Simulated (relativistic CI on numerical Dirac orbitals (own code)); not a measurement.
## Forbidden lines of Fm LII

These numbers are calculated, not measured: Dirac-Coulomb-Breit CI, orbitals from a KLI potential per configuration, model QED (radiative potential, 1s self-energy scaled to tabulated hydrogen-like ionisation energies), unscaled Slater integrals (own radial code, finite nucleus).

CI space (outside the closed core [Ar] 3d10): 4s2 4p6 4d10 4f3, 4s2 4p6 4d9 4f4, 4s2 4p6 4d10 4f2 5s, 4s2 4p5 4d10 4f4, 4s2 4p6 4d10 4f2 5p, 4s2 4p6 4d10 4f 5s2, 4s2 4p4 4d10 4f5, 4s 4p6 4d10 4f4, 4s2 4p6 4d9 4f3 5s, 4s2 4p6 4d10 4f 5s 5p, 4s2 4p6 4d10 4f2 5d, 4s2 4p6 4d9 4f2 5s2, 4s2 4p6 4d10 4f 5p2, 4s2 4p6 4d10 4f 5s 5d, 4s2 4p6 4d10 4f2 5f, 4s2 4p6 4d9 4f3 5p, 4p6 4d10 4f5, 4s2 4p6 4d10 4f 5p 5d, 4s2 4p6 4d10 4f2 5g, 4s2 4p6 4d10 4f2 6s, 4s2 4p5 4d10 4f3 5s, 4s2 4p6 4d10 4f 5d2, 4s2 4p5 4d10 4f2 5s2, 4s2 4p6 4d10 4f2 6p, 4s2 4p6 4d10 4f2 6d, 4s2 4p6 4d10 4f2 6g, 4s 4p6 4d10 4f2 5s2, 4s2 4p6 4d10 4f2 7s, 4p6 4d10 4f4 5s. Levels of other configurations are missing.

| λ vac (nm) | Lower | Upper | Type | A (s⁻¹) | log gf |
| --- | --- | --- | --- | --- | --- |
| 34.955 | 4s2 4p6 4d10 4f3 4I°_11/2 [4] | 4s2 4p6 4d10 4f3 4G°_9/2 [25] | M1 | 9.86e+03 | -5.74 |
| 37.308 | 4s2 4p6 4d10 4f3 2G°_7/2 [9] | 4s2 4p6 4d10 4f3 2F°_5/2 [31] | M1 | 2.90e+04 | -5.44 |
| 38.733 | 4s2 4p6 4d10 4f3 4F°_5/2 [7] | 4s2 4p6 4d10 4f3 2D°_3/2 [30] | M1 | 3.74e+04 | -5.47 |
| 39.373 | 4s2 4p6 4d10 4f3 2I°_11/2 [15] | 4s2 4p6 4d10 4f3 2G°_9/2 [33] | M1 | 3.80e+04 | -5.05 |
| 40.080 | 4s2 4p6 4d10 4f3 4I°_11/2 [4] | 4s2 4p6 4d10 4f3 2H°_11/2 [21] | M1 | 2.75e+04 | -5.10 |
| 40.516 | 4s2 4p6 4d10 4f3 2K°_13/2 [6] | 4s2 4p6 4d10 4f3 2I°_13/2 [28] | M1 | 2.85e+04 | -5.01 |
| 41.591 | 4s2 4p6 4d10 4f3 2K°_13/2 [6] | 4s2 4p6 4d10 4f3 2I°_11/2 [26] | M1 | 9.74e+03 | -5.52 |
| 41.668 | 4s2 4p6 4d10 4f3 4I°_9/2 [1] | 4s2 4p6 4d10 4f3 2G°_7/2 [9] | M1 | 2.26e+04 | -5.33 |
| 41.734 | 4s2 4p6 4d10 4f3 4D°_5/2 [13] | 4s2 4p6 4d10 4f3 2F°_7/2 [32] | M1 | 8.97e+04 | -4.73 |
| 41.876 | 4s2 4p6 4d10 4f3 4I°_11/2 [4] | 4s2 4p6 4d10 4f3 2H°_9/2 [18] | M1 | 2.33e+04 | -5.21 |
| 42.388 | 4s2 4p6 4d10 4f3 4G°_7/2 [11] | 4s2 4p6 4d10 4f3 2F°_5/2 [31] | M1 | 4.97e+04 | -5.09 |
| 44.781 | 4s2 4p6 4d10 4f3 2D°_3/2 [2] | 4s2 4p6 4d10 4f3 4D°_5/2 [13] | M1 | 4.18e+04 | -5.12 |
| 44.854 | 4s2 4p6 4d10 4f3 2D°_3/2 [2] | 4s2 4p6 4d10 4f3 4D°_1/2 [12] | M1 | 7.27e+04 | -5.36 |
| 45.071 | 4s2 4p6 4d10 4f3 2L°_15/2 [10] | 4s2 4p6 4d10 4f3 2L°_17/2 [29] | M1 | 6.19e+04 | -4.47 |
| 46.300 | 4s2 4p6 4d10 4f3 4S°_3/2 [8] | 4s2 4p6 4d10 4f3 2D°_5/2 [24] | M1 | 4.01e+04 | -5.11 |
| 46.363 | 4s2 4p6 4d10 4f3 2G°_7/2 [9] | 4s2 4p6 4d10 4f3 2D°_5/2 [24] | M1 | 3.80e+04 | -5.13 |
| 46.770 | 4s2 4p6 4d10 4f3 4D°_5/2 [13] | 4s2 4p6 4d10 4f3 2F°_5/2 [31] | M1 | 1.08e+05 | -4.67 |
| 46.945 | 4s2 4p6 4d10 4f3 4D°_3/2 [14] | 4s2 4p6 4d10 4f3 2F°_5/2 [31] | M1 | 5.13e+04 | -4.99 |
| 46.997 | 4s2 4p6 4d10 4f3 2G°_9/2 [5] | 4s2 4p6 4d10 4f3 2H°_11/2 [21] | M1 | 7.59e+04 | -4.52 |
| 47.653 | 4s2 4p6 4d10 4f3 4I°_9/2 [1] | 4s2 4p6 4d10 4f3 2G°_9/2 [5] | M1 | 9.52e+04 | -4.49 |
| 49.298 | 4s2 4p6 4d10 4f3 4I°_11/2 [4] | 4s2 4p6 4d10 4f3 4I°_13/2 [17] | M1 | 2.25e+05 | -3.94 |
| 49.486 | 4s2 4p6 4d10 4f3 2G°_9/2 [5] | 4s2 4p6 4d10 4f3 2H°_9/2 [18] | M1 | 1.37e+05 | -4.30 |
| 49.694 | 4s2 4p6 4d10 4f3 4D°_1/2 [12] | 4s2 4p6 4d10 4f3 2D°_3/2 [30] | M1 | 1.03e+05 | -4.82 |
| 49.982 | 4s2 4p6 4d10 4f3 4D°_3/2 [14] | 4s2 4p6 4d10 4f3 2D°_3/2 [30] | M1 | 5.16e+04 | -5.11 |
| 51.191 | 4s2 4p6 4d10 4f3 4S°_3/2 [8] | 4s2 4p6 4d10 4f3 4S°_3/2 [23] | M1 | 1.54e+05 | -4.62 |
| 51.668 | 4s2 4p6 4d10 4f3 4F°_5/2 [7] | 4s2 4p6 4d10 4f3 2G°_7/2 [22] | M1 | 4.92e+04 | -4.80 |
| 52.505 | 4s2 4p6 4d10 4f3 2G°_7/2 [9] | 4s2 4p6 4d10 4f3 2G°_7/2 [22] | M1 | 2.34e+04 | -5.11 |
| 53.450 | 4s2 4p6 4d10 4f3 4G°_7/2 [11] | 4s2 4p6 4d10 4f3 4G°_9/2 [25] | M1 | 1.22e+05 | -4.28 |
| 53.597 | 4s2 4p6 4d10 4f3 2K°_13/2 [6] | 4s2 4p6 4d10 4f3 4I°_15/2 [20] | M1 | 6.16e+04 | -4.37 |
| 54.231 | 4s2 4p6 4d10 4f3 2I°_11/2 [15] | 4s2 4p6 4d10 4f3 2I°_13/2 [28] | M1 | 2.78e+04 | -4.77 |
| 55.699 | 4s2 4p6 4d10 4f3 4D°_3/2 [14] | 4s2 4p6 4d10 4f3 2P°_1/2 [27] | M1 | 9.45e+04 | -5.06 |
| 55.780 | 4s2 4p6 4d10 4f3 4G°_5/2 [3] | 4s2 4p6 4d10 4f3 4D°_3/2 [14] | M1 | 3.23e+04 | -5.22 |
| 55.801 | 4s2 4p6 4d10 4f3 4F°_5/2 [7] | 4s2 4p6 4d10 4f3 4F°_7/2 [19] | M1 | 7.71e+04 | -4.54 |
| 56.028 | 4s2 4p6 4d10 4f3 4G°_5/2 [3] | 4s2 4p6 4d10 4f3 4D°_5/2 [13] | M1 | 5.58e+04 | -4.80 |
| 56.176 | 4s2 4p6 4d10 4f3 2I°_11/2 [15] | 4s2 4p6 4d10 4f3 2I°_11/2 [26] | M1 | 6.42e+04 | -4.44 |
| 56.778 | 4s2 4p6 4d10 4f3 2G°_7/2 [9] | 4s2 4p6 4d10 4f3 4F°_7/2 [19] | M1 | 2.13e+04 | -5.08 |
| 57.761 | 4s2 4p6 4d10 4f3 4I°_9/2 [1] | 4s2 4p6 4d10 4f3 4I°_11/2 [4] | M1 | 1.53e+05 | -4.04 |
| 58.162 | 4s2 4p6 4d10 4f3 2G°_7/2 [9] | 4s2 4p6 4d10 4f3 2H°_9/2 [18] | M1 | 4.56e+04 | -4.64 |
| 59.246 | 4s2 4p6 4d10 4f3 2D°_3/2 [2] | 4s2 4p6 4d10 4f3 4S°_3/2 [8] | M1 | 7.24e+04 | -4.82 |
| 60.241 | 4s2 4p6 4d10 4f3 2D°_3/2 [2] | 4s2 4p6 4d10 4f3 4F°_5/2 [7] | M1 | 7.51e+04 | -4.61 |
| 63.948 | 4s2 4p6 4d10 4f3 4G°_5/2 [3] | 4s2 4p6 4d10 4f3 4G°_7/2 [11] | M1 | 9.62e+04 | -4.33 |
| 64.950 | 4s2 4p6 4d10 4f3 2H°_9/2 [16] | 4s2 4p6 4d10 4f3 2I°_11/2 [26] | M1 | 2.03e+04 | -4.81 |
| 65.091 | 4s2 4p6 4d10 4f3 2L°_15/2 [10] | 4s2 4p6 4d10 4f3 4I°_15/2 [20] | M1 | 4.92e+04 | -4.30 |
| 70.138 | 4s2 4p6 4d10 4f3 2K°_13/2 [6] | 4s2 4p6 4d10 4f3 4I°_13/2 [17] | M1 | 2.10e+04 | -4.66 |
| 71.766 | 4s2 4p6 4d10 4f3 2H°_9/2 [16] | 4s2 4p6 4d10 4f3 4G°_9/2 [25] | M1 | 2.90e+04 | -4.65 |

Terms are leading LS components. Brackets give the number of a level in order of energy, since labels repeat. The list gives strong lines, with weight on those to low levels, among the lowest 400 of 9933 levels, so that lines to higher ones, which can be the strongest, are missing. Levels whose partners in the same complex of configurations lie outside the list can be far off, and so can their lines. Rates are taken at the computed energies, electric ones in the length gauge.

At this charge energies of transitions that change n are usually good to better than 1 %, and those within a shell (Δn = 0) to a few per cent.

LS names give the leading component of a level, which can be under half, so a name can repeat, a term be missing and a line seem to break the LS rules.

Cost: the calculation behind this took 16 s of wall time on one thread (processor not recorded).
